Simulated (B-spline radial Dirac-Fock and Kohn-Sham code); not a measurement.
# Magnetic form factor of the 3d shell of Am⁷²⁺

System: americium as Am⁷²⁺, configuration [Ar] 3d5.

Calculated with a radial B-spline solver, using relativistic Hartree-Fock (Dirac-Fock) wave functions, averaged over the configuration. ⟨j_K⟩ is the integral of the 3d radial density with the spherical Bessel function j_K(4πsr), s = sin θ/λ.

```
s (Å⁻¹)    ⟨j0⟩    ⟨j2⟩    ⟨j4⟩
      0  1.0000  0.0000  0.0000
   0.07  0.9994  0.0003  0.0000
   0.08  0.9992  0.0003  0.0000
    0.1  0.9987  0.0005  0.0000
   0.13  0.9978  0.0009  0.0000
   0.15  0.9970  0.0012  0.0000
   0.19  0.9952  0.0019  0.0000
   0.23  0.9930  0.0028  0.0000
   0.28  0.9897  0.0041  0.0000
   0.34  0.9848  0.0061  0.0000
   0.41  0.9780  0.0088  0.0000
    0.5  0.9674  0.0129  0.0001
   0.61  0.9519  0.0190  0.0002
   0.74  0.9300  0.0276  0.0003
    0.9  0.8982  0.0398  0.0007
    1.1  0.8518  0.0573  0.0015
   1.34  0.7881  0.0805  0.0031
```

Radial moments of the shell: ⟨r²⟩ = 0.01799, ⟨r⁴⟩ = 0.0005418, ⟨r⁶⟩ = 2.457e-05 in powers of bohr.
